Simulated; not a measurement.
Species: U1.5+. Configuration: [Rn] 5f(up 1.5, down 1.5) 7s(up 1, down 0.5) (fractional occupations, a model configuration). Calculated with a radial shooting solver on a logarithmic mesh with Libxc functionals: scalar-relativistic Kohn-Sham, PBE, spin-polarised, spherical densities, point nucleus.

X-ray form factor f0, the Fourier transform of the density (f0(0) = 90.5):

sin(theta)/lambda (1/angstrom)  f0 (electrons)
0.05                                    89.189
0.1                                     85.848
0.15                                    81.577
0.2                                     77.104
0.25                                    72.743
0.3                                     68.634
0.4                                     61.398
0.5                                     55.373
0.6                                     50.226
0.8                                     41.815
1                                       35.387
1.25                                    29.194
1.5                                     24.279
2                                       17.607

The run behind this took 0.52 s on one thread (processor not recorded).
